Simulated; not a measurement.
Results of a calculation; reference values are marked as such.
Species: Pa2+. Configuration: [Rn] 5f2 6d1 (the NIST ground configuration).

Code: a radial shooting solver on a logarithmic mesh with Libxc functionals. Model: Dirac Kohn-Sham, PBEsol, spin-unpolarised, spherical densities, point nucleus; open shells are shared between the two j in proportion to 2j + 1; speed of light set to 116.481 atomic units (0.85 times the physical value, a model run).

Energy parts (hartree):
part                       energy
total                 -28635.3287
kinetic                39958.7425
electron-nucleus      -78510.3057
Hartree                10404.5234
exchange-correlation    -488.2890

Orbitals (lengths in bohr, moments of r in powers of bohr; r(90%) holds 90 % of the orbital's charge):
1s1/2: occ. 2; eigenvalue (hartree) -4466.054; r(90%) 0.0237; <r^2> 0.0002267
2s1/2: occ. 2; eigenvalue (hartree) -862.6045; r(90%) 0.0834; <r^2> 0.003295
2p1/2: occ. 2; eigenvalue (hartree) -829.2286; r(90%) 0.0713; <r^2> 0.002194
2p3/2: occ. 4; eigenvalue (hartree) -610.8728; r(90%) 0.0913; <r^2> 0.003832
3s1/2: occ. 2; eigenvalue (hartree) -217.0835; r(90%) 0.206; <r^2> 0.02217
3p1/2: occ. 2; eigenvalue (hartree) -202.6787; r(90%) 0.198; <r^2> 0.01978
3p3/2: occ. 4; eigenvalue (hartree) -152.1636; r(90%) 0.236; <r^2> 0.02866
3d3/2: occ. 4; eigenvalue (hartree) -131.5616; r(90%) 0.211; <r^2> 0.02147
3d5/2: occ. 6; eigenvalue (hartree) -122.8523; r(90%) 0.221; <r^2> 0.02374
4s1/2: occ. 2; eigenvalue (hartree) -55.59863; r(90%) 0.437; <r^2> 0.1049
4p1/2: occ. 2; eigenvalue (hartree) -49.24981; r(90%) 0.440; <r^2> 0.1045
4p3/2: occ. 4; eigenvalue (hartree) -36.06930; r(90%) 0.517; <r^2> 0.1451
4d3/2: occ. 4; eigenvalue (hartree) -26.84363; r(90%) 0.527; <r^2> 0.1453
4d5/2: occ. 6; eigenvalue (hartree) -24.79654; r(90%) 0.549; <r^2> 0.1578
4f5/2: occ. 6; eigenvalue (hartree) -12.93490; r(90%) 0.564; <r^2> 0.1541
5s1/2: occ. 2; eigenvalue (hartree) -12.72599; r(90%) 0.906; <r^2> 0.4590
4f7/2: occ. 8; eigenvalue (hartree) -12.42927; r(90%) 0.575; <r^2> 0.1605
5p1/2: occ. 2; eigenvalue (hartree) -10.28404; r(90%) 0.951; <r^2> 0.5002
5p3/2: occ. 4; eigenvalue (hartree) -7.21145; r(90%) 1.12; <r^2> 0.6956
5d3/2: occ. 4; eigenvalue (hartree) -3.99076; r(90%) 1.30; <r^2> 0.9012
5d5/2: occ. 6; eigenvalue (hartree) -3.61469; r(90%) 1.36; <r^2> 0.9858
6s1/2: occ. 2; eigenvalue (hartree) -2.43145; r(90%) 2.00; <r^2> 2.224
6p1/2: occ. 2; eigenvalue (hartree) -1.72147; r(90%) 2.26; <r^2> 2.787
6p3/2: occ. 4; eigenvalue (hartree) -1.21184; r(90%) 2.76; <r^2> 4.130
6d3/2: occ. 0.4; eigenvalue (hartree) -0.52465; r(90%) 4.11; <r^2> 8.694
5f5/2: occ. 0.857143; eigenvalue (hartree) -0.50042; r(90%) 2.69; <r^2> 3.300
6d5/2: occ. 0.6; eigenvalue (hartree) -0.49262; r(90%) 4.33; <r^2> 9.631
5f7/2: occ. 1.14286; eigenvalue (hartree) -0.46884; r(90%) 2.82; <r^2> 3.611

The highest occupied level is 5f7/2 at -12.758 eV. The density falls to 0.001 e/bohr^3 at r = 4.16 bohr.

Timing: the calculation behind this took 0.28 s of wall time on one thread (processor not recorded).
